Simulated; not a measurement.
## Which isomer of C3H2F4 gives these data?

These gas-phase data were calculated for one isomer of C3H2F4 at PBE0-D3(BJ)/def2-SVP (harmonic, unscaled wavenumbers; equilibrium rotational constants with average atomic masses):

```
rotational constants            : 3.729, 2.486, 2.013 GHz
all wavenumbers above 1500 cm⁻¹ : 3325, 3209, 1796
```

Candidates:

(1) `F/C=C/C(F)(F)F`, a singlet
(2) `C=C(F)C(F)(F)F`, a singlet
(3) `F/C=C\C(F)(F)F`, a singlet

Which candidate do the data belong to? Where the bands don't settle it, estimate the moments of inertia from typical bond lengths.

Candidate (2). The rotational constants decide: (1) would give 5.393, 1.464, 1.439 GHz; (3) would give 4.848, 1.845, 1.74 GHz.

The same quantities for all candidates:

|  | rotational constants (GHz) | wavenumbers above 1500 cm⁻¹ | E above the lowest, PBE0-D3(BJ)/def2-SVP (kcal/mol) |
| --- | --- | --- | --- |
| (1) | 5.393, 1.464, 1.439 | 3246, 3236, 1800 | 0.0 |
| (2) | 3.729, 2.486, 2.013 | 3325, 3209, 1796 | 2.0 |
| (3) | 4.848, 1.845, 1.74 | 3252, 3222, 1802 | 1.8 |

Harmonic stretches to hydrogen usually lie a few per cent above observed fundamentals. Programs: an electronic-structure code.

Time and hardware: 6 timed runs behind this (inputs of 9 atoms) took 39 s to 5.9 min of wall time each (median 3.1 min), on 2 threads of AMD EPYC (Zen 3). Launch command: `dft run input.yaml --threads 2 --pin off --max-ram 5220MiB --events-out events.jsonl --progress --plain --runs-dir runs`. The hosts were shared, so the times are rough. The program was a development build.
